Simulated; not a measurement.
Consider the cleavage of the B–Ga bond: `[BH2][Ga]([OH])[F]` + `C=C=N` → `BN=C=C` + `[OH][GaH][F]`.

Program: an electronic-structure code. Geometries: PBE0-D4/def2-TZVP. ΔE: electronic, gas phase. CCSD(T)/CBS adds triple-zeta CCSD(T) − MP2 to the extrapolated MP2 energy (def2 sets, frozen cores). This one scheme is used for every species. Functionals use def2-TZVPP. B3LYP here is the variant with VWN-RPA as its local correlation; programs differ in this. For Ga outer-core shells are correlated without core-valence functions, which leaves a few kJ/mol of doubt a bond. Scalar relativity is left out up to krypton. Each species was taken in one conformer, which may not be the lowest.

```json
{"level": "B3LYP-D4", "ΔE (kcal/mol)": "-32.4"}
{"level": "B2PLYP", "ΔE (kcal/mol)": "-31.9"}
{"level": "PBE-QIDH", "ΔE (kcal/mol)": "-31.0"}
{"level": "HF/def2-SVP", "ΔE (kcal/mol)": "-31.4"}
```

Question: What does CCSD(T)/CBS give? (Estimate.)

Answer: Computed: -29.0 kcal/mol. The listed levels differ from it by -3.4, -2.9, -2.0, -2.4 kcal/mol.

Question: What do rigid-rotor, harmonic-oscillator terms from PBE0-D4/def2-TZVP frequencies (298.15 K, 1 bar) make of the CCSD(T)/CBS value? (Estimate.)

Answer: The calculation gave: ΔZPE = -0.7 kcal/mol, ΔH = -30.1 kcal/mol, ΔS = -16 J/(mol·K), ΔG = -28.9 kcal/mol.

Largest T1 diagnostic among the species: 0.017.

From BLYP to BHLYP (50 % exact exchange), in def2-TZVPP and without D4, ΔE moves by +1.4 kcal/mol. Leaving LDA and LC-ωPBE aside and taking each functional with its dispersion term where it has one, the values, not all of them listed here, spread over 4.3 kcal/mol, from B97M-V to ωB97X-V. LDA lies −4.4 kcal/mol from PBE without D4. At CCSD(T), def2-SVP lies −4.6 kcal/mol from the extrapolated value and def2-TZVPP −0.6 kcal/mol.

CCSD(T)/CBS has its own doubt, a few kJ/mol and more with outer-core shells, so smaller differences from it don't rank the levels.

Wall-clock times of runs on species here (5 to 8 atoms): LC-wPBE/def2-TZVPP single point (3 runs), 0.65 to 2.6 s each; PBE0-D4/def2-TZVPP single point (4 runs), 0.6 to 2.9 s each; B3LYP-D4/def2-TZVPP single point (4 runs), 0.75 to 3.9 s each; B97M-V/def2-TZVPP single point (4 runs), 1.8 to 9 s each; PBE0-D4/def2-TZVP relaxation (4 runs), 7.5 to 38 s each; PBE0-D4/def2-TZVP vibrational analysis (4 runs), 15 to 99 s each. They ran on 2 to 4 threads of Arm Neoverse V1 or Arm Neoverse V2 (where recorded). Some hosts were shared, and the program was a development build.
